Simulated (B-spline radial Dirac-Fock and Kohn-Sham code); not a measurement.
**Binding energies of Cm⁵⁹⁺ at several levels of theory**

System: curium as Cm⁵⁹⁺, configuration [Kr] 4d1.

The density-functional columns are spherical, spin-unpolarised Dirac-Kohn-Sham results without Breit or QED terms: −ε is minus the orbital energy of the initial state and ΔSCF the difference of two total energies. The reference in the last column comes from multi-electron Dirac-Fock with separately optimised hole states, Breit and Lamb-shift corrections added in first order. All numbers are from a radial atomic solver, in eV; a selection of levels is shown. For the 1s level of heavy atoms much of the gap between ΔSCF and the reference is the Breit and QED part, -859.8 eV here; for other levels the error of the functional can be larger.

```csv
level,LDA −ε,LDA ΔSCF,Dirac-Fock
K,131690.0,132558.4,131697.9
L1,27764.6,27964.1,27982.4
L2,26973.6,27225.4,27110.2
L3,22231.9,22430.6,22419.1
M1,9507.8,9589.2,9651.2
M2,9151.9,9238.8,9267.0
M3,8010.7,8087.4,8125.3
M4,7460.8,7549.6,7543.2
M5,7231.9,7317.4,7317.9
N1,4511.6,4553.9,4566.5
N2,4352.0,4395.2,4382.5
N3,3965.9,4005.2,4000.9
"N4,5",3677.9,3718.6,3712.7
```

Values without a named source are computed, but for edge energies of neutral atoms, which are taken from tables.
